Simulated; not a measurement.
Reactions of `[SiH3][O][Cd][Cl]`.

Computed with an electronic-structure code on PBE0-D4/def2-TZVP structures; ΔE is electronic, products minus reactants. CCSD(T)/CBS is the MP2 limit (def2-TZVPP, def2-QZVPP) plus CCSD(T) − MP2 in def2-TZVPP, frozen cores. This one scheme is used for every species. Functionals use def2-TZVPP. Elements past krypton have def2 core potentials. For Br, Cd, Sc, Sn outer-core shells are correlated without core-valence functions, which leaves a few kJ/mol of doubt a bond. Scalar relativity is left out up to krypton. One conformer a species, not always the lowest.

| reaction | r2SCAN-D4 (kJ/mol) | PBE0-D4 (kJ/mol) | CCSD(T)/CBS(def2) (kJ/mol) |
| --- | --- | --- | --- |
| `[SiH3][O][Cd][Cl]` + `NCS` → `[NH2][Cd][Cl]` + `[SiH3]OCS` | 37 | 38 | 43 |
| `[SiH3][O][Cd][Cl]` + `B[SiH](C)C` → `B[SiH](C)[SiH3]` + `C[O][Cd][Cl]` | 187 | 179 | 203 |
| `[SiH3][O][Cd][Cl]` + `CSC(C)C` → `C[S][Cd][Cl]` + `CC(C)O[SiH3]` | -31 | -34 | -25 |
| `[SiH3][O][Cd][Cl]` + `N[SiH](N)F` → `[F][Cd][Cl]` + `N[SiH](N)O[SiH3]` | 19 | 19 | 22 |
| `[SiH3][O][Cd][Cl]` + `[OH][Sc]([F])[Cl]` → `[F][Sc]([Cl])[O][SiH3]` + `[OH][Cd][Cl]` | -4 | -2 | -6 |
| `[SiH3][O][Cd][Cl]` + `[Br][SnH3]` → `[SiH3][O][Cd][Br]` + `[Cl][SnH3]` | -10 | -10 | -10 |
| `[SiH3][O][Cd][Cl]` + `[CH3][Sn][NH2]` → `[NH2][Cd][O][SiH3]` + `[CH3][Sn][Cl]` | 30 | 30 | 34 |
| `[SiH3][O][Cd][Cl]` + `NC=O` → `O=CN[SiH3]` + `[OH][Cd][Cl]` | 55 | 54 | 53 |
| `[SiH3][O][Cd][Cl]` + `C[SiH](N)BF` → `N[SiH]([SiH3])BF` + `C[O][Cd][Cl]` | 197 | 189 | 213 |
| `[SiH3][O][Cd][Cl]` + `O[SiH](O)Br` → `O[SiH](Br)O[SiH3]` + `[OH][Cd][Cl]` | 2 | 2 | 0 |

Largest T1 diagnostic: 0.016, for `[CH3][Sn][NH2]`.

Wall times of runs on species here (3 to 15 atoms): PBE0-D4/def2-TZVPP single point (28 runs), 0.3 to 6.5 s each on 2 to 4 threads, plus one NVIDIA H100 GPU for one of the runs; PBE0-D4/def2-TZVP vibrational analysis (24 runs), 7 s to 4.4 min each on 2 to 4 threads, plus one NVIDIA H100 GPU for one of the runs. They ran on various AMD EPYC, Arm Neoverse and Intel Xeon processors (where recorded). Some hosts and some GPUs were shared with other jobs. The program was a development build.
